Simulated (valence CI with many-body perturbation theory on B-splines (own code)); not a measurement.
# Rf⁸²⁺: magnetic and hyperfine properties of the levels

Computed by configuration interaction combined with many-body perturbation theory (CI+MBPT): four valence electrons over a frozen Dirac-Fock core [Ar], radial functions for each j: 7 s, 7 p, 8 d, 6 f, 4 g, 1 h, with the one-electron correlation potential Σ1 (screened to all orders), the two-electron term Σ2, the three-electron term Σ3, Breit, model QED; selected single and double excitations, second order for the rest, scaled by the run's own slope (own B-spline code, finite nucleus).

No measured spectrum was set against this ion. As an estimate, large intervals hold to a few tenths of a per cent, small ones and those within an open d or f shell to about a per cent. Excitations out of the core, of the other parity, are not computed and may begin above about 384 eV (a cautious bound); beyond it only levels of the ground parity were kept, without lifetimes. Only levels of the ground parity were solved; by the run's estimate the other parity begins above the list, which can be wrong where configurations are misplaced.

A/g_I is the dipole constant over the nuclear g factor μ/I (μ in nuclear magnetons, uniformly magnetised nucleus), B/Q the quadrupole constant per barn. Both hold the static response of the core; the bare values leave it out. Large factors of s and p1/2 electrons are usually good to 5 to 10 %; those of open d and f shells near neutrality can be off by tens of per cent, and small factors of p3/2, d and f electrons come from cancelling terms and can be off by a factor of two or in sign, in half-filled shells by more. B is blank for J = 1/2, where it vanishes, and for nearly pure S terms. Energies count from the lowest level. Levels with J = 0 are left out.

Levels are named by their leading jj configuration (3d3/2^4 stands for four electrons in 3d with j = 3/2), which in mixed levels can hold well under half, so a name can repeat and another be missing. Letters in brackets count levels of one name in rising energy.

```
                    Level  E (eV)      g  A/g_I (MHz)  A/g_I bare  B/Q (MHz/b)  B/Q bare
      (3d3/2^3 3d5/2) J=1  344.98  1.477       -46900      -41300        55100     54700
      (3d3/2^3 3d5/2) J=4  360.00  1.029       220000      222000         -998     -3020
      (3d3/2^3 3d5/2) J=2  369.43  1.146       150000      153000       266000    266000
      (3d3/2^3 3d5/2) J=3  373.65  1.066       200000      202000       211000    211000
(3d3/2^2 3d5/2^2) J=2 [a]  701.43  1.344        22700       27000       105000    105000
(3d3/2^2 3d5/2^2) J=4 [a]  705.29  1.109       174000      176000      -105000   -106000
(3d3/2^2 3d5/2^2) J=3 [a]  709.99  1.184       126000      129000        46300     46100
    (3d3/2^2 3d5/2^2) J=5  711.49  1.066       195000      197000       174000    173000
    (3d3/2^2 3d5/2^2) J=6  713.86  1.044       211000      213000       228000    227000
    (3d3/2^2 3d5/2^2) J=1  725.21  0.992       248000      249000        48600     48300
(3d3/2^2 3d5/2^2) J=3 [b]  725.64  1.009       235000      237000        23600     23500
(3d3/2^2 3d5/2^2) J=4 [b]  726.47  1.014       226000      228000       -39000    -38200
(3d3/2^2 3d5/2^2) J=2 [b]  731.24  1.045       210000      211000       128000    128000
(3d3/2^2 3d5/2^2) J=2 [c]  752.04  0.924       286000      287000       -30700    -31100
(3d3/2^2 3d5/2^2) J=4 [c]  759.38  1.150       148000      151000       340000    340000
```

Cost: the calculation behind this took 20 s (wall time) on one thread of Intel Xeon at 2.3 GHz. The host was shared with other jobs, which can slow a run.
